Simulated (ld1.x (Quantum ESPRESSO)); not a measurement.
# A failed generation for americium

Input:

```
&input
   title='Am', zed=95., rel=1, dft='PZ', iswitch=3,
   config='[Rn] 5f7 6d0 7s1 7p1',
   nld=4, rlderiv=4.55, eminld=-2.0, emaxld=5.0, deld=0.02
 /
 &inputp
   pseudotype=2, tm=.true., lloc=0,
   nlcc=.true., new_core_ps=.true., rcore=0.70,
   file_pseudopw='Am.UPF', file_wfcaegen='ae.wfc', file_wfcncgen='nc.wfc', file_beta='beta', file_chi='chi'
 /
4
7P  2  1   1.00   0.00  4.20  4.20  0.0
6D  3  2   0.00   0.00  3.90  3.90  0.0
5F  4  3   7.00   0.00  1.64  1.64  0.0
7S  1  0   1.00   0.00  3.30  3.30  0.0
 &test
   configts(1)='5f7 6d0 7s1 7p1'
 /
```

```bash
ld1.x < Am.in > Am.out
```

End of the output:

```
     s(4P/4P) =  1.000000  <r> =   0.3291  <r2> =    0.1229  r(max) =   0.3115
     s(3D/3D) =  1.000000  <r> =   0.1329  <r2> =    0.0206  r(max) =   0.1090
     s(5S/5S) =  1.000000  <r> =   0.6253  <r2> =    0.4370  r(max) =   0.5967
     s(5P/5P) =  1.000000  <r> =   0.7064  <r2> =    0.5600  r(max) =   0.6677
     s(4D/4D) =  1.000000  <r> =   0.3407  <r2> =    0.1335  r(max) =   0.3154
     s(6S/6S) =  1.000000  <r> =   1.3838  <r2> =    2.1414  r(max) =   1.2632
     s(5D/5D) =  1.000000  <r> =   0.8243  <r2> =    0.7720  r(max) =   0.7472
     s(4F/4F) =  1.000000  <r> =   0.3339  <r2> =    0.1301  r(max) =   0.2715
     s(6P/6P) =  1.000000  <r> =   1.7426  <r2> =    3.4286  r(max) =   1.5237
     s(5F/5F) =  1.000000  <r> =   1.3543  <r2> =    2.3474  r(max) =   0.9595
     s(6D/6D) =  1.000000  <r> =   3.3520  <r2> =   13.7001  r(max) =   2.3896
     s(7S/7S) =  1.000000  <r> =   3.9075  <r2> =   17.3037  r(max) =   3.3073
     s(7P/7P) =  1.000000  <r> =   5.9085  <r2> =   39.8654  r(max) =   4.9339

     ------------------------ End of All-electron run ------------------------

     Computing logarithmic derivative in   4.54893

 %%%%%%%%%%%%%%%%%%%%%%%%%%%%%%%%%%%%%%%%%%%%%%%%%%%%%%%%%%%%%%%%%%%%%%%%%%%%%%
     Error in routine run_pseudo (1):
     Errors in PS-KS equation
 %%%%%%%%%%%%%%%%%%%%%%%%%%%%%%%%%%%%%%%%%%%%%%%%%%%%%%%%%%%%%%%%%%%%%%%%%%%%%%

     stopping ...
```

Question: Why did it fail, and what change makes it run?

Answer: The run stopped because the pseudo-atom solver did not find the valence states with the expected number of nodes, which is the usual sign of a ghost state. A run that differs only in the following succeeds: wave 5f (bound): rc 1.64 bohr becomes 5f (bound): rc 1.45 bohr. Other answers can fit too; this one was computed.

Cost: of two timed runs behind this (1 unconverged or failed), the shorter lasted 0.58 s of wall time and the longer 3.2 s, on one thread (processor not recorded). Quantum ESPRESSO was version 7.5.
